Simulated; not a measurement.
The rhenium ion Re3+, 72 electrons, occupied as [Xe] 4f14 5d4 (the NIST ground configuration).

Calculated with a radial shooting solver on a logarithmic mesh with Libxc functionals: scalar-relativistic Kohn-Sham, PBEsol, spin-polarised, spherical densities, finite nucleus; open shells are filled with parallel spins first (spin-orbit coupling, left out, can overturn this in heavy ions); Fermi nuclear charge, rms radius 5.3698 fm.

Energy parts (hartree):
total: -16682.7688
kinetic: 18427.0975
electron-nucleus: -41216.6314
Hartree: 6431.5513
exchange-correlation: -324.7862

Orbitals (lengths in bohr, moments of r in powers of bohr):
| orbital | occ. | eigenvalue (hartree) | <r> | <r^4> |
|---|---|---|---|---|
| 1s up | 1 | -2632.728 | 0.01804 | 5.464e-07 |
| 1s down | 1 | -2632.728 | 0.01804 | 5.464e-07 |
| 2s up | 1 | -457.4192 | 0.07625 | 0.00008176 |
| 2s down | 1 | -457.4108 | 0.07624 | 0.00008176 |
| 2p up | 3 | -399.4822 | 0.06835 | 0.00006456 |
| 2p down | 3 | -399.4755 | 0.06835 | 0.00006456 |
| 3s up | 1 | -106.7354 | 0.1975 | 0.002996 |
| 3s down | 1 | -106.7326 | 0.1975 | 0.002996 |
| 3p up | 3 | -89.64408 | 0.1979 | 0.003234 |
| 3p down | 3 | -89.64088 | 0.1979 | 0.003234 |
| 3d up | 5 | -70.22880 | 0.1793 | 0.002495 |
| 3d down | 5 | -70.22308 | 0.1793 | 0.002495 |
| 4s up | 1 | -23.13032 | 0.4407 | 0.06971 |
| 4s down | 1 | -23.12272 | 0.4407 | 0.06970 |
| 4p up | 3 | -17.52122 | 0.4687 | 0.09299 |
| 4p down | 3 | -17.51400 | 0.4687 | 0.09290 |
| 4d up | 5 | -10.47649 | 0.5002 | 0.1352 |
| 4d down | 5 | -10.46783 | 0.5000 | 0.1347 |
| 4f up | 7 | -2.65795 | 0.5816 | 0.4040 |
| 4f down | 7 | -2.64121 | 0.5775 | 0.3830 |
| 5s up | 1 | -4.25426 | 1.036 | 2.122 |
| 5s down | 1 | -4.18205 | 1.028 | 2.057 |
| 5p up | 3 | -2.85065 | 1.201 | 4.006 |
| 5p down | 3 | -2.75597 | 1.190 | 3.877 |
| 5d up | 4 | -1.26184 | 1.669 | 17.06 |
| 5d down | 0 | -1.14257 | 1.675 | 17.90 |

The highest occupied level is 5d up at -34.336 eV. The density falls to 0.001 e/bohr^3 at r = 3.39 bohr. The spin density at the nucleus is -21.27 e/bohr^3 (1s -0.17, 2s -1.59, 3s 0.10, 4s 1.59, 5s -21.20). For comparison, the ionisation energy in NIST's Atomic Spectra Database is 39 eV (theoretical). In exact Kohn-Sham theory the highest level is minus the ionisation energy, but local and semilocal functionals leave it too shallow, through self-interaction and a potential that decays too fast; potentials with the right tail come closer. Summed over all electrons, <r^2> = 36.38 bohr^2, which gives a Langevin (diamagnetic) susceptibility term of -28.8 x 10^-6 cm^3/mol. Spin moment in Bohr magnetons: 4. The electron density at the nucleus is 1.647e+06 e/bohr^3 (large components only).

Timing: the calculation behind this took 0.37 s of wall time on one thread of Arm Neoverse N1. The host was shared with other jobs.
